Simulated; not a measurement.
Energy difference R1 → P1 + P2, each structure at its B3LYP-D3(BJ)/def2-TZVP stationary point, reached from a drawn start (curvature not checked).
R1, F4W (SMILES [F][W]([F])([F])[F]) (charge 0, multiplicity 3):
```xyz
5

W     -0.0001     0.0000     0.1075
F      1.0576     1.0297     1.2467
F      0.8811    -0.9016    -1.2969
F     -0.8769     0.9041    -1.2980
F     -1.0618    -1.0322     1.2408
```
P1, F3W (SMILES [F][W]([F])[F]) (charge 0, multiplicity 4, Z-matrix in Å and degrees):
```
W
F 1 1.8778
F 1 1.8778 2 120.00
F 1 1.8778 2 120.00 3 -180.00
```
P2: F atom, charge 0, multiplicity 2.

P less R. No zero-point or thermal terms; open shells are unrestricted; no spin–orbit coupling. The spin states of the d-block species are the ones drawn and need not be the lowest.

Correlated levels freeze the cores. CBS: X⁻³ extrapolation of the correlation energy, Hartree–Fock from the larger set.

Run with an electronic-structure code (Gaussian basis) for Hartree–Fock, density functionals and correlated methods. Each number belongs to the level named beside it. Elements past Kr take the def2 small-core potentials, without spin–orbit coupling.

**Question.** Predict the reaction energy from CCSD/def2-SVP.

**Answer.** 4.22 eV

**Question.** Predict the reaction energy from SCS-MP2/def2-SVP.

**Answer.** 4.61 eV

**Question.** Estimate the reaction energy that MP2/CBS(def2-TZVPP, def2-QZVPP) + ΔCCSD(T)/def2-TZVPP returns for this input.

**Answer.** 4.81 eV

The program is a quantum-chemistry and plane-wave code.
